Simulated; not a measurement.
Dispersion coefficients C6 (hartree bohr^6) between ground-configuration atoms and ions, from the Casimir-Polder integral (3/pi) of alpha_A(iw) alpha_B(iw). Calculated with a radial shooting solver on a logarithmic mesh with Libxc functionals: scalar-relativistic Kohn-Sham, LDA (Slater exchange, Perdew-Wang correlation), spin-polarised, spherical densities, finite nucleus; open shells are filled with parallel spins first (spin-orbit coupling, left out, can overturn this in heavy ions); Fermi nuclear charge, rms radius of each element as measured or else 0.836 A^(1/3) + 0.57 fm. Response by self-consistent Sternheimer equations with the Hartree and adiabatic LDA kernel, the relativistic mass of each level held fixed and spin-orbit coupling left out. For heavy and open-shell atoms this level of theory can miss by tens of per cent.

C6      Mg3+      B     Re    Pd+     Ta    Db+
Mg3+  0.3364
B      3.502  117.7
Re     9.297  282.6  683.3
Pd+    4.145  85.18  210.3  75.86
Ta     10.20  335.6  809.8  240.6  967.6
Db+    8.270  218.5  531.0  172.6  621.6  420.8

Static polarisabilities (bohr^3): Mg3+ ([He] 2s2 2p5) 0.3623, B ([He] 2s2 2p1) 23.96, Re ([Xe] 4f14 5d5 6s2) 58.93, Pd+ ([Kr] 4d9) 12.32, Ta ([Xe] 4f14 5d3 6s2) 77.30, Db+ ([Rn] 5f14 6d2 7s2) 39.38. The combination rule 2 Ca Cb / ((alpha_b/alpha_a) Ca + (alpha_a/alpha_b) Cb) gives 617.4 for Ta-Db+, against 621.6 from the integral.

Run times: 6 timed runs behind this took 0.4 to 4.2 s of wall time each (median 2.5 s), on one thread (processor not recorded).
